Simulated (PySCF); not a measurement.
**A survey of $^{29}$Si NMR shifts**

Computed data (PySCF 2.14.0 with density-fitted response routines): GIAO PBE0/pcSseg-1 shieldings, geometry: GFN2-xTB. Non-relativistic Hamiltonian, one conformer, no solvent, averaged over atoms made equivalent by symmetry, fast rotation or ring inversion.

Shieldings were converted by a linear fit to measured shifts: $^{29}$Si: δ = 279.94 − 0.822σ (rms 8.9 ppm, 72 shifts, 25.8 ppm with the 6 outliers that the fit left out vs TMS, solution or neat liquid). A few per cent of atoms miss by over 2 rms, more outside the fitted compound classes.

(1) Give the $^{29}$Si shifts of `FC(F)(F)OC[SiH3]`, `C=C[Si@@H](O)N(C)CCC`, `CC(=O)C[Si@H](O)[SiH2]S`.

(2) Order these by $^{29}$Si shift, lowest first.
A. N#CC(C#N)[C@@H](Cl)C[SiH3]
B. CCO[Si](F)(F)F
C. C=CO[SiH2]C(=C)C
D. C[Si]1(C)C[C@@H](CN)CO1

## Answers

(1) 
| compound | environment | δ (ppm) |
| --- | --- | --- |
| FC(F)(F)OC[SiH3] | silicon bonded to C, 3 H | -65.9 |
| C=C[Si@@H](O)N(C)CCC | silicon bonded to C, N, O, H | -33.6 |
| [CH3:1][C:2](=[O:3])[CH2:4][Si@H:5]([OH:6])[SiH2:7][SH:8] | Si5: silicon bonded to C, O, Si, H | -21.5 |
| [CH3:1][C:2](=[O:3])[CH2:4][Si@H:5]([OH:6])[SiH2:7][SH:8] | Si7: silicon bonded to S, Si, 2 H | -65.3 |

(2) B (-93.5 ppm, silicon bonded to 3 F, O), A (-65.1 ppm, silicon bonded to C, 3 H), C (-29.7 ppm, silicon bonded to C, O, 2 H), D (22.6 ppm, silicon bonded to 3 C, O, in a 5-membered ring).

Timing: 7 timed runs behind this (PBE0/pcSseg-1 NMR shielding; inputs of 12 to 24 atoms) took 21 s to 1.8 min of wall time each (median 91 s), on one thread of various Arm Neoverse and Intel Xeon processors. The hosts were shared, so the times are rough.
